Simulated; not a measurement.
Reactions of CH$_{7}$AlO$_{2}$Si, SMILES `[CH3][Al]([OH])[O][SiH3]`.

Computed with an electronic-structure code on PBE0-D4/def2-TZVP structures; ΔE is electronic, products minus reactants. CCSD(T)/CBS adds triple-zeta CCSD(T) − MP2 to the extrapolated MP2 energy (def2 sets, frozen cores). This one scheme is used for every species. DFT in def2-TZVPP. No spin–orbit coupling; open shells (•) take unrestricted orbitals. For Br, Ga outer-core shells are correlated without core-valence functions, which leaves a few kJ/mol of doubt a bond. Scalar relativity is left out up to krypton. Each species was taken in one conformer, which may not be the lowest.

| reaction | CCSD(T)/CBS(def2) (kJ/mol) |
| --- | --- |
| `[CH3][Al]([OH])[O][SiH3]` + silanol → `[OH][Al]([O][SiH3])[O][SiH3]` + CH₄ | ? |
| `[CH3][Al]([OH])[O][SiH3]` + H₂S → `[OH][Al]([SH])[O][SiH3]` + CH₄ | -111 |
| `[CH3][Al]([OH])[O][SiH3]` → `[OH][AlH][CH2]O[SiH3]` | 286 |
| `[CH3][Al]([OH])[O][SiH3]` + CH₃OH → `C[O][Al]([CH3])[OH]` + silanol | ? |
| `[CH3][Al]([OH])[O][SiH3]` + `O=C/C=C\O` → `[CH3][Al-]1([OH])[O]C=CC=[O+]1` + silanol | -88 |
| `[CH3][Al]([OH])[O][SiH3]` + `BrB1C[SiH2]1` → `[OH][Al]([Br])[O][SiH3]` + `CB1C[SiH2]1` | ? |
| `[CH3][Al]([OH])[O][SiH3]` → `[OH][Al][O][SiH3]`• + `[CH3]`• | 370 |
| `[CH3][Al]([OH])[O][SiH3]` + `OBS` → `OBS[SiH3]` + `[CH3][Al]([OH])[OH]` | 60 |
| `[CH3][Al]([OH])[O][SiH3]` + `OC(O)(O)O[SiH3]` → `[OH][Al]([O][SiH3])[O][SiH3]` + `CC(O)(O)O` | -147 |
| `[CH3][Al]([OH])[O][SiH3]` + `C[O][Ga]([SH])[O]C` → `C[O][Al]([CH3])[OH]` + `C[O][Ga]([SH])[O][SiH3]` | 12 |

**Question.** Fill in the missing values. (An estimate is asked.)

**Answer.** The program gave: `[CH3][Al]([OH])[O][SiH3]` + silanol → `[OH][Al]([O][SiH3])[O][SiH3]` + CH₄: -157.3 kJ/mol; `[CH3][Al]([OH])[O][SiH3]` + CH₃OH → `C[O][Al]([CH3])[OH]` + silanol: +30.8 kJ/mol; `[CH3][Al]([OH])[O][SiH3]` + `BrB1C[SiH2]1` → `[OH][Al]([Br])[O][SiH3]` + `CB1C[SiH2]1`: -78.9 kJ/mol.

Largest T1 diagnostic: 0.018, for `O=C/C=C\O`.

Wall times of runs on species here (3 to 15 atoms): PBE0-D4/def2-TZVPP single point (23 runs), 0.25 to 13 s each on 2 to 8 threads, plus one NVIDIA H100 GPU for 3 of the runs; PBE0-D4/def2-TZVP vibrational analysis (18 runs), 1.7 s to 3.4 min each on 2 to 8 threads, plus one NVIDIA H100 GPU for one of the runs. They ran on various AMD EPYC, Arm Neoverse and Intel Xeon processors (where recorded). Some hosts and some GPUs were shared with other jobs. The program was a development build.
